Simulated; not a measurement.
The numbers below are computed, except where a source is named.
Species: Lr. Configuration: [Rn] 5f14 7s2 7p1. Level of theory: Dirac Kohn-Sham, Slater X-alpha with alpha = 0.644, spin-unpolarised, spherical densities, point nucleus; open shells are shared between the two j in proportion to 2j + 1 (a radial shooting solver on a logarithmic mesh with Libxc functionals).

Normalised radial functions P(r) = r R(r) (large component), r in bohr:

```
   r/bohr * 7p1/2 (the largest magnitude, 0.511, reaches the edge; | marks zero)
 0.001141                             *
 0.001596                             *
 0.002233                             |*
 0.003125                             |*
 0.004409                             |*
 0.006169                             |*
 0.008633                             | *
  0.01208                             | *
  0.01704                             |  *
  0.02384                             | *
  0.03337                             |*
  0.04669                            *|
  0.06586                          *  |
  0.09216                          *  |
    0.129                             *
   0.1805                             |   *
   0.2546                             |  *
   0.3562                         *   |
   0.4985                       *     |
   0.6975                             |  *
   0.9839                             |          *
    1.377                             |     *
    1.927                    *        |
    2.696      *                      |
    3.803  *                          |
    5.322        *                    |
    7.447                 *           |
    10.42                         *   |
     14.7                            *|
    20.57                             *
```

7p1/2: eigenvalue -2.011 eV, 5 radial nodes at r = 0.0426, 0.128, 0.293, 0.635, 1.59 bohr, <r> = 4.59 bohr, 90 % of the charge inside 7.03 bohr.

Time and hardware: the run behind this took 0.27 s of wall time on one thread (processor not recorded).
